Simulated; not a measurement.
All-electron atom: Sg in [Rn] 5f14 6d4 7s2 (the NIST ground configuration).

Calculated with a radial shooting solver on a logarithmic mesh with Libxc functionals: scalar-relativistic Kohn-Sham, PBE, spin-polarised, spherical densities, finite nucleus; open shells are filled with parallel spins first (spin-orbit coupling, left out, can overturn this in heavy ions); Fermi nuclear charge, rms radius 5.97 fm (estimated from 0.836 A^(1/3) + 0.57 fm).

Energy parts (eV):
part                       energy
total                 -1100822.26
kinetic                1394565.43
electron-nucleus      -2878029.09
Hartree                 399356.25
exchange-correlation    -16714.85

Orbitals (lengths in bohr, moments of r in powers of bohr):
| orbital | occ. | eigenvalue (eV) | <r> |
|---|---|---|---|
| 1s down | 1 | -165700.2 | 0.01087 |
| 1s up | 1 | -165700.2 | 0.01087 |
| 2s up | 1 | -32844.36 | 0.04558 |
| 2s down | 1 | -32844.29 | 0.04558 |
| 2p up | 3 | -25602.03 | 0.04466 |
| 2p down | 3 | -25601.96 | 0.04466 |
| 3s up | 1 | -8657.882 | 0.1184 |
| 3s down | 1 | -8657.863 | 0.1184 |
| 3p up | 3 | -6707.624 | 0.1263 |
| 3p down | 3 | -6707.605 | 0.1263 |
| 3d up | 5 | -5379.443 | 0.1159 |
| 3d down | 5 | -5379.398 | 0.1159 |
| 4s up | 1 | -2387.952 | 0.2530 |
| 4s down | 1 | -2387.897 | 0.2530 |
| 4p up | 3 | -1755.118 | 0.2796 |
| 4p down | 3 | -1755.069 | 0.2796 |
| 4d up | 5 | -1248.938 | 0.2886 |
| 4d down | 5 | -1248.878 | 0.2886 |
| 4f up | 7 | -757.4822 | 0.2762 |
| 4f down | 7 | -757.4263 | 0.2762 |
| 5s up | 1 | -578.4817 | 0.5059 |
| 5s down | 1 | -578.3433 | 0.5060 |
| 5p up | 3 | -371.7440 | 0.5794 |
| 5p down | 3 | -371.6300 | 0.5794 |
| 5d up | 5 | -192.9760 | 0.6617 |
| 5d down | 5 | -192.8680 | 0.6615 |
| 6s up | 1 | -90.5443 | 1.083 |
| 6s down | 1 | -89.8035 | 1.078 |
| 6p up | 3 | -40.7151 | 1.377 |
| 6p down | 3 | -39.1905 | 1.365 |
| 5f up | 7 | -29.5509 | 0.8658 |
| 5f down | 7 | -29.1792 | 0.8592 |
| 7s up | 1 | -7.4591 | 2.946 |
| 7s down | 1 | -5.6647 | 3.101 |
| 6d up | 4 | -4.3849 | 2.324 |
| 6d down | 0 | -2.3298 | 2.477 |

The highest occupied level is 6d up at -4.385 eV. The spin density at the nucleus is 0.86 e/bohr^3 (1s 0.02, 2s -4.61, 3s 1.79, 4s 2.66, 5s 1.18, 6s -94.52, 7s 94.33). The density falls to 0.001 e/bohr^3 at r = 4.79 bohr.

The run behind this took 2.9 s on one thread (processor not recorded).
